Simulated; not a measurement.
Minus the highest occupied eigenvalue as an estimate of the ionisation energy, Yb20+ to Yb39+. The LB94 potential has the -1/r tail that LDA and GGA lack but no energy functional. Method: scalar-relativistic Kohn-Sham, LB94 model potential, spin-polarised, spherical densities, finite nucleus; open shells are filled with parallel spins first (spin-orbit coupling, left out, can overturn this in heavy ions); Fermi nuclear charge, rms radius 5.3108 fm; computed with a radial shooting solver on a logarithmic mesh with Libxc functionals.

species      configuration     HOMO  -e(HOMO) (eV)  <r> (bohr)  IE, NIST (eV)    kind
Yb20+        [Kr] 4d10 4f4    4f up         529.65       0.522            540  theory
Yb21+        [Kr] 4d10 4f3    4f up         571.55       0.512            580  theory
Yb22+        [Kr] 4d10 4f2    4f up         614.58       0.503            610  theory
Yb23+        [Kr] 4d10 4f1    4f up         658.72       0.494            651  theory
Yb24+            [Kr] 4d10       4d         885.46       0.496            882  theory
Yb25+             [Kr] 4d9  4d down         930.24       0.491            924  theory
Yb26+             [Kr] 4d8  4d down         975.66       0.487            971  theory
Yb27+             [Kr] 4d7  4d down         1021.7       0.482           1019  theory
Yb28+             [Kr] 4d6  4d down         1068.4       0.477           1065  theory
Yb29+             [Kr] 4d5    4d up         1122.2       0.474           1114  theory
Yb30+             [Kr] 4d4    4d up         1170.3       0.469           1175  theory
Yb31+             [Kr] 4d3    4d up         1219.0       0.465           1224  theory
Yb32+             [Kr] 4d2    4d up         1268.3       0.461           1275  theory
Yb33+             [Kr] 4d1    4d up         1318.3       0.456           1324  theory
Yb34+                 [Kr]       4p         1539.0       0.452           1516  theory
Yb35+    [Ar] 3d10 4s2 4p5  4p down         1590.0       0.449           1564  theory
Yb36+    [Ar] 3d10 4s2 4p4  4p down         1641.6       0.445           1618  theory
Yb37+    [Ar] 3d10 4s2 4p3    4p up         1698.1       0.444           1668  theory
Yb38+    [Ar] 3d10 4s2 4p2    4p up         1750.6       0.441           1789  theory
Yb39+    [Ar] 3d10 4s2 4p1    4p up         1803.5       0.437           1845  theory

Reference values: NIST Atomic Spectra Database (exp. = measured, semi-emp. = semi-empirical, theory = theoretical value adopted there). Open shells are spherical and high-spin; term and fine-structure splittings are not resolved. Spin-orbit splitting is averaged out at the scalar-relativistic level.

Timing: 20 timed runs behind this took 0.14 to 0.23 s of wall time each (median 0.17 s), on one thread (processor not recorded).
